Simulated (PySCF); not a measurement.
Identify the unknown among the candidates.

All candidates are C6H8N2.

| technique | computed result |
| --- | --- |
| 1H NMR | chemical shifts (computed TMS as zero) by class: 9.32 (1 H), 7.18 (1 H), 2.84 (3 H), 2.32 (3 H) ppm [GIAO PBE0/pcSseg-1] |
| Triplet | lowest triplet excitation (Tamm–Dancoff): 2.98 eV [TDA CAM-B3LYP/def2-SVPD] |
| 13C NMR | chemical shifts (computed TMS as zero) by class: 162.9 (1 C), 154.7 (1 C), 139.5 (1 C), 130.5 (1 C), 23.8 (1 C), 21.7 (1 C) ppm [GIAO PBE0/pcSseg-1] |
| UV, strongest line | among the 8 lowest singlet transitions: S8 at 7.19 eV (172 nm, f = 0.036) [TDDFT CAM-B3LYP/def2-SVPD] |
| Dipole | 4.62 D [CAM-B3LYP/def2-SVPD] |
| UV, first state | lowest singlet excitation: 3.76 eV (329 nm, f = 0.004) [TDDFT CAM-B3LYP/def2-SVPD] |
| NMR, other nuclei | isotropic shieldings of nuclei other than C and H, by class: -189 (1 N), -188 (1 N) ppm [GIAO PBE0/pcSseg-1] |
| Polarisability | 81.2 au [CAM-B3LYP/def2-SVPD] |
| Rotational structure | rotational constants A, B, C: 3.275, 2.303, 1.375 GHz [GFN2-xTB] |

The electronic properties come from PySCF, for the isolated species, density fitting. Levels stand in brackets. Geometry: GFN2-xTB; no solvent, vibrations or thermal averaging. NMR classes are plain means over equivalent atoms (diastereotopic ones count apart unless rotation or inversion swaps them), as if these changed places fast.

Task: Which candidate is it?
A. `c1n[nH]cc1C1CC1`
B. `Cc1ccnnc1C`
C. `C#C[C@H](C#N)CCN`
D. `c1cnn(C2CC2)c1`

Result: B. It is `Cc1ccnnc1C`. Numbering: `[CH3:1][c:2]1[cH:3][cH:4][n:5][n:6][c:7]1[CH3:8]`. Its formula, C6H8N2, gives 4 degrees of unsaturation: 1 ring and 3 π bonds in the structure found (Kekulé form). 6 carbons fall into 6 classes; from least to most shielded: substituted aromatic carbon [C7] (162.9 ppm), aromatic CH next to a ring nitrogen [C4] (154.7 ppm), substituted aromatic carbon [C2] (139.5 ppm), aromatic CH carbon [C3] (130.5 ppm), benzylic-type carbon [C8] (23.8 ppm), benzylic-type carbon [C1] (21.7 ppm). Hydrogen classes from least to most shielded: 1 H on an aromatic CH next to a ring nitrogen, C4 (9.32 ppm), 1 H on an aromatic CH carbon, C3 (7.18 ppm), 3 H on a benzylic-type carbon, C8 (2.84 ppm, a mean of values up to 0.8 ppm apart in this geometry), 3 H on a benzylic-type carbon, C1 (2.32 ppm). The other shieldings belong to: -189 ppm, pyridine-type nitrogen [N5]; -188 ppm, pyridine-type nitrogen [N6]. The optimised geometry has point group Cs and is an asymmetric top.

The others, at the same levels:
- `c1n[nH]cc1C1CC1` fails: it has 5 carbon classes against 6; its computed 13C shifts are 142.9 (1 C), 132.3 (1 C), 122.5 (1 C), 15.3 (2 C), 9.7 (1 C) ppm, 1H shifts are 9.34 (1 H), 7.68 (1 H), 6.85 (1 H), 1.68 (1 H), 1.04 (2 H), 0.38 (2 H) ppm and rotational constant A is 6.106 GHz (against 3.275 GHz).
- `c1cnn(C2CC2)c1` fails: it has 5 carbon classes against 6; its computed 13C shifts are 142.3 (1 C), 133.1 (1 C), 110.3 (1 C), 34.6 (1 C), 9.9 (2 C) ppm, 1H shifts are 7.53 (1 H), 7.53 (1 H), 6.29 (1 H), 3.32 (1 H), 1.54 (2 H), 0.85 (2 H) ppm and rotational constant A is 6.086 GHz (against 3.275 GHz).
- `C#C[C@H](C#N)CCN` fails: its computed 13C shifts are 122.7 (1 C), 84.6 (1 C), 78.4 (1 C), 43.2 (1 C), 41.8 (1 C), 17.9 (1 C) ppm, 1H shifts are 4.57 (1 H), 3.36 (1 H), 2.98 (1 H), 2.07 (1 H), 1.70 (1 H), 1.69 (1 H), 0.51 (2 H) ppm and lowest singlet excitation is 6.51 eV (190 nm, f = 0.018) (against 3.76 eV).

Each candidate is one conformer, not necessarily the lowest. The conformers computed, where there is a choice (atom-mapped SMILES and torsion angles):
- `[cH:1]1[n:2][nH:3][cH:4][c:5]1[CH:6]1[CH2:7][CH2:8]1`: C4–C5–C6–C7 -35°
- `[cH:1]1[cH:2][n:3][n:4]([CH:5]2[CH2:6][CH2:7]2)[cH:8]1`: N3–N4–C5–C6 -35°
- `[CH:1]#[C:2][C@H:3]([C:4]#[N:5])[CH2:6][CH2:7][NH2:8]`: C2–C3–C6–C7 -172°, C3–C6–C7–N8 60°, H–N8–C7–C6 69°, H–N8–C7–C6 -172°

Wall-clock times with 16 atoms in the input: PBE0/pcSseg-1 NMR shielding (4 runs), 31 s to 2 min each; TDDFT CAM-B3LYP/def2-SVPD (2 runs), 47 to 69 s each. They ran on one thread of various Arm Neoverse and Intel Xeon processors (where recorded). The times give a sense of scale, and aren't a controlled comparison. Some hosts were shared with other jobs.
